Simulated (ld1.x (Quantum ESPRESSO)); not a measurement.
# Pseudopotential generation for einsteinium (Es): PAW, PBE, scalar-relativistic.

```
Element                 : Es
Generator               : ld1.x (Quantum ESPRESSO) 7.5
Type                    : PAW
Functional              : PBE
Relativity              : scalar-relativistic
Frozen core             : [Xe] 4f14 5d10
Valence charge          : 21
Reference configuration : 5f11 6s2 6p6 6d0 7s1.5 7p0.5
Partial waves           : 6s (bound): rcut 2.28, rcutus 2.46 bohr; 7s (bound): rcut 2.28, rcutus 2.46 bohr; 6p (bound): rcut 2.64, rcutus 3.20 bohr; 7p (bound): rcut 2.64, rcutus 3.20 bohr; 6d (bound, empty): rcut 4.86, rcutus 5.18 bohr; 6d channel at 0.65 Ry: rcut 4.86, rcutus 5.18 bohr; 5f (bound): rcut 1.72, rcutus 1.84 bohr; 5f channel at 3.25 Ry: rcut 1.72, rcutus 1.84 bohr
Local potential         : all-electron potential smoothed inside 2.84 bohr (lloc = -1)
Core correction         : a·sin(br)/r model core inside 0.85 bohr
Augmentation charge     : PSQ, inside the norm-conserving radii
```

All-electron outer shells of the reference configuration (PBE, scalar-relativistic, ld1.x):

```csv
shell,level (eV),outermost node (bohr),outermost maximum (bohr)
5p,-273.07,0.36,0.62
5d,-132.44,0.38,0.69
6s,-59.16,0.67,1.17
6p,-25.52,0.77,1.43
5f,-5.50,0.38,0.84
7s,-4.61,1.53,3.17
7p,-1.28,2.02,4.98
6d,-1.28,0.93,2.35
```

Calculated quality:

| Quantity | Value |
| --- | --- |
| Configuration tests | test run stopped at test 5 of 7 (negative rho) |
| Lowest eigenvalue of the overlap operator | -0.08 (p channel); it is negative, so in a basis up to 400 Ry S is not positive definite and the file is unfit for use |
| Density cutoff estimated by the generator | 234 Ry |

The ghost test of this file was not conclusive. Its overlap operator is not positive definite in a basis up to 400 Ry (lowest eigenvalue p -0.08), so the file is unfit for use: the generalised eigenproblem breaks down once the basis is large enough, and its test numbers describe a broken file.

Generation and tests took about 2.9 s on one core of a shared server CPU.
